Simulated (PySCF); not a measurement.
Lowest empty level (eV) of eight silicon and germanium compounds: PBE beside B3LYP, computed with PySCF for isolated molecules in the bases named; differences from unrounded values. The eight are the first of their class met in an unordered collection, after screening for sound electronic states; none was chosen by its value. Each molecule has one DFT geometry for both levels.

```
molecule                                                       basis  B3LYP    PBE  difference
---------------------------------------------------------  ---------  -----  -----  ----------
CH3Cl2NSi2, SMILES C1=N[SiH2][Si]1(Cl)Cl                   def2-TZVP  -2.01  -2.90       -0.89
C4H10OSi, SMILES [SiH3]CO/C=C/C                            def2-TZVP   0.38  -0.28       -0.67
C₂H₁₄Si₄, SMILES [SiH3]C[SiH2][SiH2]C[SiH3]                def2-TZVP  -0.50  -1.13       -0.63
Si(Cl)2(F)(GeH3) (Cl₂FGeH₃Si), SMILES F[Si](Cl)(Cl)[GeH3]  def2-TZVP  -0.73  -1.40       -0.67
CH₆S₂Si, SMILES C[SiH](S)S                                 def2-TZVP  -0.17  -0.81       -0.65
C₃H₁₃NSi₂, SMILES C[SiH2]N[C@H](C)[SiH3]                   def2-TZVP   0.18  -0.44       -0.62
C2H7ClGe, SMILES C[CH2][GeH2][Cl]                          def2-TZVP  -0.18  -0.84       -0.66
C3H11ClSi2, SMILES CC[Si@H](Cl)[SiH2]C                     def2-TZVP  -0.46  -1.13       -0.66
```

PBE lies below B3LYP in 8 and above it in 0 of the eight; the mean signed difference is -0.68 and the largest -0.89 eV.
